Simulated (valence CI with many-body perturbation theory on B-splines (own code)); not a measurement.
**Hyperfine factors and g values of Lr⁵⁴⁺**

Calculated by valence CI with perturbative core correlation (CI+MBPT): three valence electrons over a frozen Dirac-Fock core [Kr] 4d10, radial functions for each j: 7 s, 7 p, 7 d, 7 f, 4 g, 2 h, with the one-electron correlation potential Σ1, the two-electron term Σ2, the three-electron term Σ3, Breit, model QED; selected CI, second order for the rest, scaled by the run's own slope (own B-spline code, finite nucleus).

The last digits are not significant, and no measured levels were compared; by estimate large intervals hold to a few tenths of a per cent, small ones and those within an open d or f shell to about a per cent. The list stops below the first excitations out of the core.

A/g_I is the dipole constant over the nuclear g factor μ/I (μ in nuclear magnetons, uniformly magnetised nucleus), B/Q the quadrupole constant per barn. Both hold the static response of the core; the bare values leave it out. Large factors of s and p1/2 electrons are usually good to 5 to 10 %; those of open d and f shells near neutrality can be off by tens of per cent, and small factors of p3/2, d and f electrons come from cancelling terms and can be off by a factor of two or in sign, in half-filled shells by more. B is blank for J = 1/2, where it vanishes, and for nearly pure S terms. Energies count from the lowest level.

Levels are named by their leading jj configuration (3d3/2^4 stands for four electrons in 3d with j = 3/2), which in mixed levels can hold well under half, so a name can repeat and another be missing. Letters in brackets count levels of one name in rising energy.

| Level | E (eV) | g | A/g_I (MHz) | A/g_I bare | B/Q (MHz/b) | B/Q bare |
| --- | --- | --- | --- | --- | --- | --- |
| (4f5/2^3) J=9/2 | 0.00 | 0.815 | 20900 | 20600 | 2120 | 1950 |
| (4f5/2^3) J=3/2 | 8.80 | 0.805 | 21100 | 20700 | -1100 | -1010 |
| (4f5/2^3) J=5/2 | 14.53 | 0.806 | 21000 | 20600 | 1460 | 1350 |
| (4f5/2^2 4f7/2) J=11/2 [a] | 25.94 | 0.975 | 15600 | 15900 | 6980 | 6230 |
| (4f5/2^2 4f7/2) J=9/2 [a] | 30.46 | 0.989 | 15600 | 16000 | -6680 | -6110 |
| (4f5/2^2 4f7/2) J=13/2 | 33.66 | 0.995 | 15400 | 15800 | 23700 | 21400 |
| (4f5/2^2 4f7/2) J=5/2 [a] | 33.86 | 0.996 | 14600 | 14900 | -13900 | -12700 |
| (4f5/2^2 4f7/2) J=3/2 [a] | 34.20 | 1.252 | 7020 | 8450 | -8080 | -7500 |
| (4f5/2^2 4f7/2) J=7/2 [a] | 34.29 | 0.984 | 15700 | 16000 | -16000 | -14600 |
| (4f5/2^2 4f7/2) J=15/2 | 37.74 | 1.011 | 15100 | 15600 | 40300 | 36400 |
| (4f5/2^2 4f7/2) J=7/2 [b] | 38.37 | 1.062 | 12400 | 12900 | 7040 | 6220 |
| (4f5/2^2 4f7/2) J=5/2 [b] | 40.89 | 1.081 | 12600 | 13300 | 15600 | 14300 |
| (4f5/2^2 4f7/2) J=1/2 | 40.89 | 0.224 | 44500 | 42400 |  |  |
| (4f5/2^2 4f7/2) J=3/2 [b] | 41.02 | 1.038 | 14400 | 15000 | 5270 | 4900 |
| (4f5/2^2 4f7/2) J=11/2 [b] | 41.27 | 1.032 | 13900 | 14500 | 15700 | 13900 |
| (4f5/2^2 4f7/2) J=9/2 [b] | 44.57 | 1.058 | 13000 | 13600 | 17500 | 15700 |
| (4f5/2 4f7/2^2) J=13/2 [a] | 55.43 | 1.050 | 12600 | 13100 | 15500 | 13900 |
| (4f5/2^2 4f7/2) J=7/2 [c] | 57.72 | 1.212 | 8520 | 9810 | 34600 | 31200 |
| (4f5/2 4f7/2^2) J=9/2 [a] | 60.02 | 1.068 | 12800 | 13500 | -10400 | -9400 |
| (4f5/2 4f7/2^2) J=15/2 | 61.15 | 1.073 | 12400 | 13000 | 28700 | 25800 |
| (4f5/2 4f7/2^2) J=11/2 [a] | 61.40 | 1.093 | 11200 | 11900 | 2580 | 2090 |
| (4f5/2 4f7/2^2) J=7/2 [a] | 61.71 | 1.071 | 12200 | 12800 | -13800 | -12500 |
| (4f5/2 4f7/2^2) J=3/2 [a] | 62.88 | 1.286 | 3940 | 5220 | -2810 | -2440 |
| (4f5/2 4f7/2^2) J=5/2 [a] | 65.55 | 1.167 | 9080 | 10100 | -16800 | -15300 |
| (4f5/2 4f7/2^2) J=9/2 [b] | 65.79 | 1.101 | 10600 | 11200 | 10500 | 9460 |
| (4f5/2 4f7/2^2) J=1/2 | 67.81 | 0.421 | 35300 | 33600 |  |  |
| (4f5/2 4f7/2^2) J=11/2 [b] | 67.91 | 1.081 | 12500 | 13200 | 4920 | 4420 |
| (4f5/2 4f7/2^2) J=13/2 [b] | 68.59 | 1.047 | 13400 | 13900 | 20200 | 18400 |
| (4f5/2 4f7/2^2) J=17/2 | 69.62 | 1.050 | 13000 | 13600 | 53600 | 48600 |
| (4f5/2 4f7/2^2) J=3/2 [b] | 70.37 | 0.998 | 15000 | 15400 | 13800 | 12400 |
| (4f5/2 4f7/2^2) J=5/2 [b] | 71.95 | 0.971 | 16700 | 17100 | -1190 | -934 |
| (4f5/2 4f7/2^2) J=7/2 [b] | 74.50 | 1.170 | 6700 | 7370 | 37200 | 33700 |
| (4f5/2 4f7/2^2) J=9/2 [c] | 77.29 | 1.066 | 13200 | 13900 | 9220 | 8470 |
| (4f5/2 4f7/2^2) J=7/2 [c] | 80.30 | 1.047 | 14400 | 15100 | 10400 | 9490 |
| (4f7/2^3) J=15/2 | 87.02 | 1.098 | 10500 | 11100 | 23900 | 21600 |
| (4f5/2 4f7/2^2) J=5/2 [c] | 89.98 | 0.999 | 16600 | 17200 | 31900 | 28900 |
| (4f7/2^3) J=9/2 | 91.05 | 1.116 | 10300 | 11100 | -10500 | -9370 |
| (4f7/2^3) J=11/2 | 94.11 | 1.120 | 10200 | 11000 | 4360 | 3960 |
| (4f7/2^3) J=3/2 | 94.58 | 1.104 | 10400 | 11000 | -16600 | -14900 |
| (4f7/2^3) J=5/2 | 105.39 | 1.006 | 13000 | 13100 | 30500 | 27500 |

The calculation behind this took 44 s (wall time) on one thread of Intel Xeon at 2.3 GHz. The host was shared with other jobs, which can slow a run.
